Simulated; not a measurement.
Geometry optimisation, DFT PBE, scalar-relativistic, plane waves, PAW.

Input:

```yaml
crystal:
  lattice:
    - [7.67918, 0.0, 0.0]
    - [0.0, 15.358359, 0.0]
    - [0.0, 0.0, 20.219735]
  atoms:
    - { symbol: H, position: [0.40939201, 0.0, 0.04945663] }
    - { symbol: H, position: [0.09060797, 0.0, 0.04945663] }
    - { symbol: H, position: [0.90939198, 0.0, 0.04945663] }
    - { symbol: H, position: [0.59060795, 0.0, 0.04945663] }
    - { symbol: H, position: [0.40939201, 0.25, 0.04945663] }
    - { symbol: H, position: [0.09060797, 0.25, 0.04945663] }
    - { symbol: H, position: [0.90939198, 0.25, 0.04945663] }
    - { symbol: H, position: [0.59060795, 0.25, 0.04945663] }
    - { symbol: H, position: [0.40939201, 0.50000001, 0.04945663] }
    - { symbol: H, position: [0.09060797, 0.50000001, 0.04945663] }
    - { symbol: H, position: [0.90939198, 0.50000001, 0.04945663] }
    - { symbol: H, position: [0.59060795, 0.50000001, 0.04945663] }
    - { symbol: H, position: [0.40939201, 0.75000001, 0.04945663] }
    - { symbol: H, position: [0.09060797, 0.75000001, 0.04945663] }
    - { symbol: H, position: [0.90939198, 0.75000001, 0.04945663] }
    - { symbol: H, position: [0.59060795, 0.75000001, 0.04945663] }
    - { symbol: Si, position: [0.24999999, 0.0, 0.09226135] }
    - { symbol: Si, position: [0.74999997, 0.0, 0.09226135] }
    - { symbol: Si, position: [0.24999999, 0.25, 0.09226135] }
    - { symbol: Si, position: [0.74999997, 0.25, 0.09226135] }
    - { symbol: Si, position: [0.24999999, 0.50000001, 0.09226135] }
    - { symbol: Si, position: [0.74999997, 0.50000001, 0.09226135] }
    - { symbol: Si, position: [0.24999999, 0.75000001, 0.09226135] }
    - { symbol: Si, position: [0.74999997, 0.75000001, 0.09226135] }
    - { symbol: Si, position: [0.24999999, 0.125, 0.15939873] }
    - { symbol: Si, position: [0.74999997, 0.125, 0.15939873] }
    - { symbol: Si, position: [0.24999999, 0.37500001, 0.15939873] }
    - { symbol: Si, position: [0.74999997, 0.37500001, 0.15939873] }
    - { symbol: Si, position: [0.24999999, 0.62500001, 0.15939873] }
    - { symbol: Si, position: [0.74999997, 0.62500001, 0.15939873] }
    - { symbol: Si, position: [0.24999999, 0.87500002, 0.15939873] }
    - { symbol: Si, position: [0.74999997, 0.87500002, 0.15939873] }
    - { symbol: Si, position: [0.0, 0.125, 0.2265361] }
    - { symbol: Si, position: [0.49999998, 0.125, 0.2265361] }
    - { symbol: Si, position: [0.0, 0.37500001, 0.2265361] }
    - { symbol: Si, position: [0.49999998, 0.37500001, 0.2265361] }
    - { symbol: Si, position: [0.0, 0.62500001, 0.2265361] }
    - { symbol: Si, position: [0.49999998, 0.62500001, 0.2265361] }
    - { symbol: Si, position: [0.0, 0.87500002, 0.2265361] }
    - { symbol: Si, position: [0.49999998, 0.87500002, 0.2265361] }
    - { symbol: Si, position: [0.0, 0.0, 0.29367348] }
    - { symbol: Si, position: [0.49999998, 0.0, 0.29367348] }
    - { symbol: Si, position: [0.0, 0.25, 0.29367348] }
    - { symbol: Si, position: [0.49999998, 0.25, 0.29367348] }
    - { symbol: Si, position: [0.0, 0.50000001, 0.29367348] }
    - { symbol: Si, position: [0.49999998, 0.50000001, 0.29367348] }
    - { symbol: Si, position: [0.0, 0.75000001, 0.29367348] }
    - { symbol: Si, position: [0.49999998, 0.75000001, 0.29367348] }
    - { symbol: Si, position: [0.24999999, 0.04845345, 0.3558652] }
    - { symbol: Si, position: [0.74999997, 0.04845345, 0.3558652] }
    - { symbol: Si, position: [0.24999999, 0.20154656, 0.3558652] }
    - { symbol: Si, position: [0.74999997, 0.20154656, 0.3558652] }
    - { symbol: Si, position: [0.24999999, 0.54845346, 0.3558652] }
    - { symbol: Si, position: [0.74999997, 0.54845346, 0.3558652] }
    - { symbol: Si, position: [0.24999999, 0.70154657, 0.3558652] }
    - { symbol: Si, position: [0.74999997, 0.70154657, 0.3558652] }
    - { symbol: Cl, position: [0.74999997, -0.00062111, 0.45597707] }
    - { symbol: Cl, position: [0.24999999, 0.25062112, 0.45597707] }
    - { symbol: Cl, position: [0.74999997, 0.25062112, 0.45597707] }
    - { symbol: Cl, position: [0.24999999, 0.4993789, 0.45597707] }
    - { symbol: Cl, position: [0.74999997, 0.4993789, 0.45597707] }
    - { symbol: Cl, position: [0.24999999, 0.75062113, 0.45597707] }
    - { symbol: Cl, position: [0.74999997, 0.75062113, 0.45597707] }
    - { symbol: C, position: [0.0, 0.75062113, 0.44064551] }
    - { symbol: F, position: [-0.08333333, 0.58312631, 0.44064551] }
    - { symbol: F, position: [0.08570571, 0.67537167, 0.46040344] }
    - { symbol: F, position: [0.08748682, 0.82535641, 0.46040344] }
basis:
  ecutwfc: 420.0
kpoints:
  mp_grid: { grid: [2, 1, 1] }
hamiltonian:
  xc: pbe
  pseudopotentials: { kind: paw, paw: { folder: soft_1 } }
scf:
  occupations: { method: gaussian, width: 0.05 }
  lower_state_search: "off"
relax:
  f_tol: 0.03
  max_steps: 60
  adjacent_minimum: "off"
  constraints:
    - { sites: [0, 1, 2, 3, 4, 5, 6, 7, 8, 9, 10, 11, 12, 13, 14, 15, 16, 17, 18, 19, 20, 21, 22, 23] }
output:
  write_density: true
  write_potential: true
  elf: true
  volumetric_format: npy
```

Command:

```bash
$ dft run input.yaml --threads 4 --pin off --max-ram 10240MiB --backend cpu --events-out ev --progress --plain --runs-dir out
```

Problem. Where does it end, and by what steps?

Solution. It converged. The force dipped under the threshold on the way, but the program's further checks kept it going. Limits of this set-up: coarse k mesh, thin slab, slab without dipole correction, a typed lattice constant that wasn't relaxed here. After 47 steps the energy has fallen by 18.575 eV; F66 moved furthest, 3.69 Å. The start is strongly strained (largest force component 24 eV/Å), so its close contacts needn't be bonds. Parted: Si46–Si54 (2.41 → 3.02 Å), Cl62–C64 (1.94 → 4.16 Å), Cl62–F66 (1.71 → 4.02 Å), Cl62–F67 (1.70 → 3.62 Å), Cl63–C64 (1.94 → 3.68 Å). Joined: Si54–F65 (2.20 → 1.65 Å).

```csv
step,energy less start (eV),largest force component (eV/Å),accepted
0,0.0000,23.889,yes
2,-10.8127,7.141,yes
4,-15.3015,2.303,yes
6,-16.7477,1.038,yes
8,-17.2497,0.564,yes
10,-17.5473,0.456,yes
12,-17.7816,0.412,yes
14,-18.0103,0.571,yes
16,-18.1432,0.276,yes
18,-18.2757,0.139,yes
20,-18.4022,0.175,yes
22,-18.4825,0.982,yes
24,-18.5413,0.192,yes
26,-18.5515,0.185,yes
28,-18.5641,0.079,yes
30,-18.5681,0.034,yes
32,-18.5688,0.036,yes
34,-18.5715,0.119,yes
36,-18.5720,0.028,yes
38,-18.5696,0.351,no
40,-18.5731,0.013,yes
42,-18.5741,0.069,yes
44,-18.5750,0.065,yes
46,-18.5752,0.029,yes
47,-18.5753,0.027,yes
```

```xyz
67
Lattice="7.6792 0.0000 0.0000 0.0000 15.3584 0.0000 0.0000 0.0000 20.2197" Properties=species:S:1:pos:R:3
H 3.144 0.000 1.000
H 0.696 0.000 1.000
H 6.983 0.000 1.000
H 4.535 0.000 1.000
H 3.144 3.840 1.000
H 0.696 3.840 1.000
H 6.983 3.840 1.000
H 4.535 3.840 1.000
H 3.144 7.679 1.000
H 0.696 7.679 1.000
H 6.983 7.679 1.000
H 4.535 7.679 1.000
H 3.144 11.519 1.000
H 0.696 11.519 1.000
H 6.983 11.519 1.000
H 4.535 11.519 1.000
Si 1.920 0.000 1.865
Si 5.759 0.000 1.865
Si 1.920 3.840 1.865
Si 5.759 3.840 1.865
Si 1.920 7.679 1.865
Si 5.759 7.679 1.865
Si 1.920 11.519 1.865
Si 5.759 11.519 1.865
Si 1.923 1.915 3.187
Si 5.760 1.926 3.180
Si 1.916 5.765 3.281
Si 5.760 5.756 3.264
Si 1.914 9.597 3.166
Si 5.768 9.600 3.158
Si 1.918 13.438 3.265
Si 5.762 13.432 3.272
Si 0.002 1.915 4.514
Si 3.841 1.918 4.519
Si -0.012 5.752 4.701
Si 3.855 5.768 4.690
Si -0.005 9.594 4.507
Si 3.849 9.577 4.477
Si 0.004 13.413 4.680
Si 3.836 13.422 4.667
Si -0.010 0.046 5.958
Si 3.850 0.046 5.960
Si -0.011 3.754 5.980
Si 3.854 3.767 5.976
Si 0.007 7.759 5.973
Si 3.948 7.766 5.940
Si -0.016 11.425 5.986
Si 3.797 11.419 5.933
Si 1.920 0.765 6.983
Si 5.760 0.699 7.193
Si 1.924 3.126 7.162
Si 5.758 3.125 7.187
Si 2.035 8.350 7.190
Si 6.239 8.646 7.704
Si 1.914 10.785 7.207
Si 5.692 10.936 7.219
Cl 5.767 0.112 9.184
Cl 1.922 3.725 9.152
Cl 5.772 3.763 9.160
Cl 2.012 7.426 9.039
Cl 5.352 7.308 9.008
Cl 1.978 11.591 9.118
Cl 5.652 11.954 9.029
C -0.442 13.087 12.157
F -0.290 9.223 8.744
F -0.025 11.914 12.587
F 0.650 13.701 11.749
```

Whether the end is a true minimum wasn't checked by a vibrational analysis.

The run took 17 min on 4 threads of Arm Neoverse V1 (shared host), peak memory 4.7 GiB.
